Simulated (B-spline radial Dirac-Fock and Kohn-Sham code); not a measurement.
# Lr¹⁷⁺: M5-N45N45 lines in intermediate coupling

System: lawrencium as Lr¹⁷⁺ in the configuration [Xe] 4f14 5d10 5f6 6s2.

Model: Dirac-Fock ΔSCF + Breit + QED. Program: an atomic code on a B-spline grid. The two-hole levels come from diagonalising the Coulomb interaction among the jj configurations; intensities are independent-particle Coulomb rates. Kinetic energies are from the vacuum level. Electron correlation is not included. Open outer shells are spectators and are not coupled to the holes.

| kinetic energy (eV) | J | leading jj holes (weight) | leading LS term (weight) | intensity (%) |
| --- | --- | --- | --- | --- |
| 2053.1 | 0 | N4N4 (1.00) | ³P0 (0.54) | 0.2 |
| 2067.0 | 2 | N4N4 (1.00) | ³F2 (0.63) | 0.5 |
| 2139.7 | 4 | N4N5 (1.00) | ¹G4 (0.84) | 21.4 |
| 2140.6 | 1 | N4N5 (1.00) | ³P1 (1.00) | 6.4 |
| 2143.0 | 2 | N4N5 (1.00) | ³P2 (0.51) | 10.0 |
| 2148.5 | 3 | N4N5 (1.00) | ³F3 (1.00) | 10.4 |
| 2208.8 | 0 | N5N5 (1.00) | ¹S0 (0.54) | 5.6 |
| 2220.6 | 2 | N5N5 (1.00) | ¹D2 (0.48) | 18.9 |
| 2225.5 | 4 | N5N5 (1.00) | ³F4 (0.84) | 26.7 |

The strongest line, by its leading LS label ³F4, lies at 2225.5 eV. The mean weight of the leading component is 1.00 in jj and 0.71 in LS coupling, so jj labels describe these levels better.

Values without a named source are computed, but for edge energies of neutral atoms, which are taken from tables.
